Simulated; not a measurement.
Values are calculated unless marked as measured or tabulated.
All-electron atom: Mc in [Rn] 5f14 6d10 7s1 7p3 7d1 (a chosen configuration; the ground configuration is not known). Code: a radial shooting solver on a logarithmic mesh with Libxc functionals. Model: scalar-relativistic Kohn-Sham, SOGGA, spin-unpolarised, spherical densities, finite nucleus; Fermi nuclear charge, rms radius 6.1 fm (estimated from 0.836 A^(1/3) + 0.57 fm).

Normalised radial functions P(r) = r R(r), r in bohr:

```
   r/bohr * 6d, o 7p (the largest magnitude, 0.905, reaches the edge; | marks zero, & curves that meet)
0.0005208                             &
 0.000883                             &
 0.001497                             &
 0.002559                             &
 0.004339                             *o
 0.007356                             *o
  0.01247                             |*o
  0.02115                             | &
  0.03614                             |o   *
  0.06129                           o |       *
   0.1039                           o | *
   0.1762                   *         |   o
   0.2987                           o | *
   0.5106                          o  |            *
   0.8657            *                |         o
    1.468  *                    o     |
    2.489         o         *         |
     4.22                  o         *|
    7.155                           o *
    12.23                             &
    20.73                             &
```

6d: eigenvalue -27.627 eV, 3 radial nodes at r = 0.114, 0.289, 0.669 bohr, <r> = 1.45 bohr, 90 % of the charge inside 2.14 bohr. 7p: eigenvalue -7.951 eV, 5 radial nodes at r = 0.0436, 0.123, 0.273, 0.568, 1.28 bohr, <r> = 2.95 bohr, 90 % of the charge inside 4.33 bohr.

Time and hardware: the calculation behind this took 0.21 s on one thread (processor not recorded).
